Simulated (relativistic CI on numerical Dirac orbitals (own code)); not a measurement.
# Electric-dipole lines of Md82+

These numbers are calculated, not measured: Dirac-Coulomb-Breit CI, KLI orbitals optimised for each configuration, model QED (radiative potential, 1s self-energy scaled to tabulated hydrogen-like ionisation energies), unscaled Slater integrals (own radial code, finite nucleus).

Configurations in the expansion (outside the closed core [Ne]): 3s²3p⁶3d, 3s²3p⁵3d², 3s3p⁶3d², 3s²3p⁶4s, 3s²3p⁶4p, 3s²3p⁶4d, 3s²3p⁵3d4s, 3s²3p⁶4f, 3s²3p⁵3d4p, 3s²3p⁵3d4d, 3s²3p⁵3d4f, 3s3p⁶3d4s, 3s²3p⁶5s, 3s²3p⁶5p, 3s3p⁶3d4p, 3p⁶3d²4p, 3s²3p⁶5d, 3s²3p⁶5f, 3s²3p⁶5g, 3s3p⁶3d4d, 3p⁶3d³, 3p⁵3d⁴, 3p⁵3d³4s, 3p⁶3d²4s, 3p⁵3d²4s², 3p⁶3d²4d, 3p⁵3d³4d, 3p⁵3d²4s4d. Double excitations out of closed p, d and f shells are left out; levels of such configurations are missing from the list, as are those of other unlisted configurations, and high levels can miss mixing partners. These lack a partner that the ground configuration has and come out too high: 3s²3p⁵3d4p, 3s²3p⁵3d4f.

```tsv
λ vac (nm)	Lower	Upper	A (s⁻¹)	gf	Branching (%)
0.21508	3s²3p⁶3d ²D5/2 [2]	3s²3p⁵3d4d ²F°7/2 [293]	5.39e+14	2.99e+00	99.8
0.21511	3s²3p⁶3d ²D3/2 [1]	3s²3p⁵3d4d ²F°5/2 [164]	6.70e+14	2.79e+00	99.8
0.22423	3s²3p⁶3d ²D3/2 [1]	3s²3p⁶4f ²F°5/2 [128]	7.71e+14	3.49e+00	93.6
0.22425	3s²3p⁵3d² ⁴D°3/2 [3]	3s²3p⁵3d4f ⁴F5/2 [229]	5.99e+14	2.71e+00	51.0
0.22433	3s²3p⁵3d² ⁴F°5/2 [5]	3s²3p⁵3d4f ⁴G7/2 [233]	9.85e+14	5.95e+00	76.4
0.22447	3s²3p⁵3d² ²G°7/2 [6]	3s²3p⁵3d4f ²H9/2 [232]	1.24e+15	9.40e+00	96.2
0.22452	3s²3p⁵3d² ⁴D°1/2 [4]	3s²3p⁵3d4f ⁴F3/2 [230]	1.02e+15	3.08e+00	81.7
0.22454	3s²3p⁵3d² ⁴G°9/2 [9]	3s²3p⁵3d4f ²H11/2 [324]	6.14e+14	5.57e+00	71.4
0.22492	3s²3p⁵3d² ²G°9/2 [18]	3s²3p⁵3d4f ²H11/2 [351]	7.91e+14	7.20e+00	95.6
0.22493	3s²3p⁵3d² ²H°11/2 [12]	3s²3p⁵3d4f ²I13/2 [331]	8.83e+14	9.37e+00	99.9
0.22548	3s²3p⁵3d² ²P°3/2 [7]	3s²3p⁵3d4f ²D5/2 [239]	7.41e+14	3.39e+00	76.3
0.23545	3s²3p⁵3d² ⁴G°11/2 [23]	3s²3p⁵3d4f ⁴H13/2 [374]	8.84e+14	1.03e+01	99.2
0.23566	3s²3p⁵3d² ⁴F°9/2 [25]	3s²3p⁵3d4f ⁴G11/2 [380]	1.31e+15	1.31e+01	95.8
0.23598	3s²3p⁶3d ²D5/2 [2]	3s²3p⁶4f ²F°7/2 [141]	7.96e+14	5.31e+00	100.0
0.23626	3s²3p⁵3d² ⁴G°9/2 [9]	3s²3p⁵3d4f ²H11/2 [255]	6.69e+14	6.71e+00	89.3
0.23647	3s²3p⁵3d² ⁴F°7/2 [10]	3s²3p⁵3d4f ⁴F9/2 [256]	6.18e+14	5.18e+00	82.1
0.23655	3s²3p⁵3d² ⁴D°5/2 [8]	3s²3p⁵3d4f ⁴D7/2 [247]	7.07e+14	4.75e+00	93.7
0.23671	3s²3p⁵3d² ²H°11/2 [12]	3s²3p⁵3d4f ²I13/2 [258]	6.72e+14	7.91e+00	100.0
0.23710	3s²3p⁵3d² ²G°9/2 [18]	3s²3p⁵3d4f ²H11/2 [271]	6.29e+14	6.36e+00	93.2
0.59522	3s²3p⁶3d ²D5/2 [2]	3s²3p⁵3d² ²F°7/2 [42]	5.01e+13	2.13e+00	99.9
```

Terms are leading LS components. Brackets give the number of a level in order of energy, since labels repeat. The list gives strong lines, with weight on those to low levels, without lines whose two gauges differ by over a factor of 2.5, among the lowest 400 of 2719 levels, so that lines to higher ones, which can be the strongest, are missing. Levels whose partners in the same complex of configurations lie outside the list can be far off, and so can their lines. Rates are taken at the computed energies, electric ones in the length gauge.

At this charge energies of transitions that change n are usually good to better than 1 %, and those within a shell (Δn = 0) to a few per cent.

LS names give the leading component of a level, which can be under half, so a name can repeat, a term be missing and a line seem to break the LS rules.

Run time: the run behind this needed 3.1 s of wall time on one thread of Intel Xeon Platinum 8375C (Ice Lake). The host was shared with other jobs, which can slow a run.
